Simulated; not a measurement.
Q: The mean radii <r> (bohr) of the occupied orbitals of an atom or ion are listed with their occupations. Calculated with a radial shooting solver on a logarithmic mesh with Libxc functionals: scalar-relativistic Kohn-Sham, SCAN, spin-polarised, spherical densities, finite nucleus; meta-GGA in the generalised Kohn-Sham scheme; Fermi nuclear charge, rms radius of each element as measured or else 0.836 A^(1/3) + 0.57 fm.

orbital  occ.      <r>
1s up       1  0.01124
1s down     1  0.01124
2s up       1  0.04710
2s down     1  0.04710
2p up       3  0.04576
2p down     3  0.04576
3s up       1   0.1221
3s down     1   0.1221
3p up       3   0.1294
3p down     3   0.1294
3d up       5   0.1188
3d down     5   0.1188
4s up       1   0.2614
4s down     1   0.2614
4p up       3   0.2872
4p down     3   0.2872
4d up       5   0.2968
4d down     5   0.2968
4f up       7   0.2851
4f down     7   0.2851
5s up       1   0.5258
5s down     1   0.5253
5p up       3   0.5979
5p down     3   0.5975
5d up       5   0.6823
5d down     5   0.6825
6s up       1    1.116
6s down     1    1.118
6p up       3    1.365
6p down     3    1.365
5f up       7   0.8850
5f down     5   0.8885
7p up       2    2.995

Name the element and its charge. Open shells, if any, are filled with parallel spins first.

A: Z = 104, rutherfordium, charge +4: Rf4+ in [Rn] 5f12 7p2. The 1s radius gives Z: for a bare nucleus <r> = (2 gamma + 1)/(2Z) with gamma = sqrt(1 - (Z/c)^2), 0.01107 bohr for Z = 104, and screening makes it slightly larger (0.01124 here). The occupations add up to 100, and the charge is Z minus that.

The run behind this took 0.52 s on one thread (processor not recorded).
